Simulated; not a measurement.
Values are calculated unless marked as measured or tabulated.
Fr+, configuration [Rn]. Level of theory: scalar-relativistic Kohn-Sham, Slater X-alpha with alpha = 0.609, spin-polarised, spherical densities, point nucleus (a radial shooting solver on a logarithmic mesh with Libxc functionals).

Normalised radial functions P(r) = r R(r), r in bohr:

r	6s
0.0005753	0.0338
0.0009005	0.0461
0.001421	0.0620
0.002224	0.0801
0.003481	0.0978
0.005491	0.1080
0.008595	0.0964
0.01345	0.0454
0.02123	-0.0535
0.03322	-0.1513
0.052	-0.1253
0.08204	0.1009
0.1284	0.2213
0.201	-0.1292
0.3171	-0.2705
0.4963	0.3478
0.7768	0.2579
1.226	-0.6971
1.918	-0.8033
3.002	-0.2871
4.737	-0.0313
7.414	-0.0007

6s: eigenvalue -31.709 eV, 5 radial nodes at r = 0.0170, 0.0690, 0.178, 0.395, 0.882 bohr, <r> = 1.77 bohr, 90 % of the charge inside 2.54 bohr.

Timing: the run behind this needed 0.4 s of wall time on one thread (processor not recorded).
